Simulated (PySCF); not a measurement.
## Shieldings and the share of exact exchange

Molecule: `InChI=1S/GeH6OSi/c1-2-3/h1,3H3`.

Structure with atom numbers: `[SiH3:1][O:2][GeH3:3]`; H(Xn) means a hydrogen on atom n.

GIAO shieldings (ppm, equivalent atoms averaged) in PySCF on the PBE0-D3(BJ)/def2-SVP geometry, basis pcSseg-2, gas phase, non-relativistic:

```csv
functional,exact exchange (%),σ(Si1),σ(O2),σ(Ge3)
BLYP,0,354.0,319.8,1332.3
BP86,0,358.9,326.1,1338.5
PBE,0,359.8,326.9,1349.1
B3LYP,20,367.4,331.2,1383.9
mPW1PW91,25,376.6,338.6,1409.0
BHandHLYP,50,388.2,343.9,1461.8
HF,100,427.3,358.8,1588.2
```

Task: Fit each shielding as a line in the percentage of exact exchange.

Result: σ(Si1) = 356.8 + 0.69 x (rms 2.7 ppm); σ(O2) = 325.3 + 0.35 x (rms 2.9 ppm); σ(Ge3) = 1339.9 + 2.48 x (rms 5.7 ppm). The functionals also differ in their semilocal parts, which the line can't hold; Hartree–Fock has no correlation at all.

Task: What does the line predict for PBE0 (25 %), and what does the run give?

Result: σ(Si1): 374.1 predicted, 377.2 computed; σ(O2): 334.1 predicted, 339.5 computed; σ(Ge3): 1401.9 predicted, 1414.3 computed ppm.

Timing: 8 timed runs behind this (inputs of 9 atoms) took 12 to 37 s of wall time each (median 26 s), on one thread of Arm Neoverse N1 or Arm Neoverse V1. For example: HF/pcSseg-2 NMR shielding, 12 s; mPW1PW91/pcSseg-2 NMR shielding, 37 s. This isn't a like-for-like benchmark. The hosts were shared with other jobs, which can slow a run.
